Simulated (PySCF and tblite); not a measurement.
Values are calculated unless marked as measured or tabulated.
C₄H₂BrNO₃, numbered as in [O:1]=[C:2]([OH:3])[c:4]1[n:5][cH:6][c:7]([Br:8])[o:9]1.

The ensemble was built from 90 distance-geometry starts (ETKDG, MMFF94s, GFN2-xTB) and rests on GFN2-xTB geometries. Free energies are PBE0-D3(BJ)/pcSseg-1 single points with GFN2-xTB rigid-rotor and vibrational terms (modes under about 100 cm⁻¹ blended into free rotors). Symmetry numbers and mirror images are counted. Conformers within 2.5 kcal/mol (GFN2-xTB free energy) were kept, 4 at most. Programs: PySCF with density fitting and tblite.

Torsions listed: O1–C2–O3–H3, O3–C2–C4–O9.

```tsv
conformer	shape	symmetry	E(GFN2) kcal/mol
1	0°, 0°	Cs	0.29
2	0°, 180°	Cs	0.00
```

Which of these conformers is the most populated at 298.15 K, and with what share?

Conformer 2, about 65 %. The lead over the next is within the error of the method.

Give the DFT energies and free energies relative to the lowest, and all weights.


```json
{"conformer": "1", "shape": "0°, 0°", "E(DFT) kcal/mol": "0.36", "G(298.15 K) kcal/mol": "0.37", "weight %": "34.9"}
{"conformer": "2", "shape": "0°, 180°", "E(DFT) kcal/mol": "0.00", "G(298.15 K) kcal/mol": "0.00", "weight %": "65.1"}
```

How does its share change from 250 K to 350 K?

From 68 % to 63 %; the mixing entropy goes from 1.25 to 1.31 cal/(mol K).

The minima are those of GFN2-xTB; planar forms about aryl–S or allylic bonds may be saddles in DFT.


Conformer gaps in pcSseg-1 on xTB geometries can be 2 kcal/mol off for S=O, P=O and other polar bonds.

Timing: the calculation behind this (11 atoms in its input) needed 52 s (wall time) on one thread of Arm Neoverse V1. The host was shared with other jobs, which can slow a run.
